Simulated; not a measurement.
A set of 12 reactions (ligand exchange), with CCSD(T)/CBS values in kJ/mol:

```tsv
reaction	ΔE
`[SiH3][S][GeH3]` + `NCS` → `SC[NH][GeH3]` + `[SiH3]S`	39.7
`CC[Si]1(F)C=N1` + NH₃ → `N[Si]1(F)C=N1` + `CC`	-60.4
`N[SiH]([SeH])Br` + HCl → `N[SiH](Cl)Br` + H₂Se	-31.4
`[CH3][Zn][NH2]` + `O[SiH3]` → `[NH2][Zn][O][SiH3]` + CH₄	-83.2
`OBC(F)[SiH3]` + HCl → `OBCl` + `FC[SiH3]`	-86.5
`[OH][Hf]([F])([F])[F]` + HBr → `[OH][Hf]([F])([F])[Br]` + H–F	9.4
`CO[SiH2]BO` + `O[SiH3]` → `CO[SiH2]O[SiH3]` + `BO`	-149.2
`C[O][Ge]([CH3])([Cl])[Se]C` + NH₃ → `C[O][Ge]([CH3])([NH2])[Cl]` + `C[SeH]`	51.9
`[CH3][GeH2][Br]` + `C[SeH]` → `[CH3][GeH2][Se]C` + HBr	25.8
`[Cl][GeH2][SiH2]Br` + `C=N` → `C=N[SiH2]Br` + `[Cl][GeH3]`	-24.4
`[NH2][GeH2][CH2]F` + HBr → `F[CH2][GeH2][Br]` + NH₃	-84.4
`[AlH2][SiH2][O][AlH][SiH3]` + `O=C[TeH]` → `O=C[Te][SiH2][AlH2]` + `[OH][AlH][SiH3]`	53.7
```

Calculated with an electronic-structure code (gas phase, PBE0-D4/def2-TZVP geometries, no zero-point term in ΔE). CCSD(T)/CBS is the MP2 limit (def2-TZVPP, def2-QZVPP) plus CCSD(T) − MP2 in def2-TZVPP, frozen cores. This one scheme is used for every species. Functionals use def2-TZVPP. B3LYP here is the variant with VWN-RPA as its local correlation; programs differ in this. Elements past krypton have def2 core potentials. For Br, Ge, Hf, Se, Te outer-core shells are correlated without core-valence functions, which leaves a few kJ/mol of doubt a bond. Scalar relativity is left out up to krypton. Each species was taken in one conformer, which may not be the lowest. Close contacts that the SMILES don't draw, and that count in the energies: H···Al 1.82 Å in `[AlH2][SiH2][O][AlH][SiH3]`; Al···Te 2.86 Å in `O=C[Te][SiH2][AlH2]`.

Task: Give the mean, mean absolute and largest difference (level minus CCSD(T)/CBS, kJ/mol) for: PBE-D4, r2SCAN-D4, PBE0-D4, ωB97X-V, B2PLYP, B3LYP, HF/def2-TZVPP, MP2/def2-TZVPP, SCS-MP2/def2-TZVPP, HF/def2-QZVPP, MP2/def2-QZVPP, HF/CBS(def2), MP2/CBS(def2), CCSD/CBS(def2). (Best estimate.)

Result: Computed: 
| level | mean | mean absolute | largest |
| --- | --- | --- | --- |
| PBE-D4 | 6.8 | 7.5 | 25.5 |
| r2SCAN-D4 | 2.3 | 4.0 | 14.6 |
| PBE0-D4 | 4.2 | 5.1 | 15.0 |
| ωB97X-V | 1.7 | 4.3 | 13.1 |
| B2PLYP | -1.4 | 4.1 | 10.3 |
| B3LYP | -0.6 | 5.8 | 16.4 |
| HF/def2-TZVPP | -9.9 | 14.1 | -27.9 |
| MP2/def2-TZVPP | -2.0 | 2.5 | -7.2 |
| SCS-MP2/def2-TZVPP | -2.7 | 4.3 | -9.6 |
| HF/def2-QZVPP | -10.4 | 14.9 | -30.7 |
| MP2/def2-QZVPP | -2.3 | 3.1 | -7.8 |
| HF/CBS(def2) | -10.4 | 15.0 | -31.1 |
| MP2/CBS(def2) | -2.2 | 4.1 | -8.7 |
| CCSD/CBS(def2) | -1.0 | 1.8 | -4.1 |

The largest T1 diagnostic in the set is 0.016, for `O=C[TeH]` (customary mark 0.02).

CCSD(T)/CBS is a level of theory with its own doubt, and the functionals carry their triple-zeta basis error, so these figures describe this set and don't rank the functionals.

Wall times of runs on species here (2 to 16 atoms): PBE-D4/def2-TZVPP single point (41 runs), 0.2 to 13 s each on 2 to 4 threads, plus one NVIDIA H100 GPU for 2 of the runs; wB97X-V/def2-TZVPP single point (41 runs), 0.4 to 19 s each on 2 to 4 threads, plus one NVIDIA H100 GPU for 2 of the runs; MP2/def2-QZVPP single point (29 runs), 4.3 to 42 s each on 2 to 4 threads, plus one NVIDIA H100 GPU for 3 of the runs; PBE0-D4/def2-TZVP vibrational analysis (37 runs), 1.2 s to 20 min each on 2 to 4 threads, plus one NVIDIA H100 GPU for one of the runs. They ran on various AMD EPYC, Arm Neoverse and Intel Xeon processors (where recorded). Some hosts and some GPUs were shared, and the program was a development build.
